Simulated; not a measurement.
Consider the cleavage of the B–Si bond: `B[SiH](C)CF` + `OB[SiH2][AlH2]` → `BOB[SiH2][AlH2]` + `C[SiH2]CF`.

Gas-phase electronic energies from the program, PBE0-D4/def2-TZVP geometries. CCSD(T)/CBS adds triple-zeta CCSD(T) − MP2 to the extrapolated MP2 energy (def2 sets, frozen cores). Functionals use def2-TZVPP. B3LYP here is the variant with VWN-RPA as its local correlation; programs differ in this. One conformer a species, not always the lowest.

Question: Is it downhill or uphill in electronic energy at CCSD(T)/CBS, and by how much? (An estimate is asked.)

Answer: Computed: Downhill: ΔE = -33.0 kcal/mol.

Question: What do these levels give: BLYP-D4, r2SCAN-D4, BHLYP-D4, CAM-B3LYP-D4, PBE, B3LYP? (An estimate is asked.)

Answer: The calculation gave: BLYP-D4 -35.9, r2SCAN-D4 -34.4, BHLYP-D4 -35.5, CAM-B3LYP-D4 -36.1, PBE -33.3, B3LYP -36.0 kcal/mol.

Largest T1 diagnostic among the species: 0.017.

In def2-TZVPP, CCSD(T) changes the Hartree–Fock value by +3.1 kcal/mol (the triples alone add +0.0 kcal/mol) and MP2 changes it by +1.9 kcal/mol. At CCSD(T), def2-SVP lies −3.0 kcal/mol from the extrapolated value and def2-TZVPP +0.5 kcal/mol. Leaving LDA and LC-ωPBE aside and taking each functional with its dispersion term where it has one, the values, not all of them listed here, spread over 4.0 kcal/mol, from CAM-B3LYP-D4 to revPBE-D4. LDA lies −2.9 kcal/mol from PBE without D4.

Wall-clock times of runs on species here (10 to 13 atoms): revPBE-D4/def2-TZVPP single point (4 runs), 1 to 2.7 s each; CCSD(T)/def2-TZVPP single point (4 runs), 28 s to 8.8 min each. They ran on 2 to 4 threads of various AMD EPYC and Arm Neoverse processors (where recorded). Some hosts were shared, so the times are rough. The program was a development build.
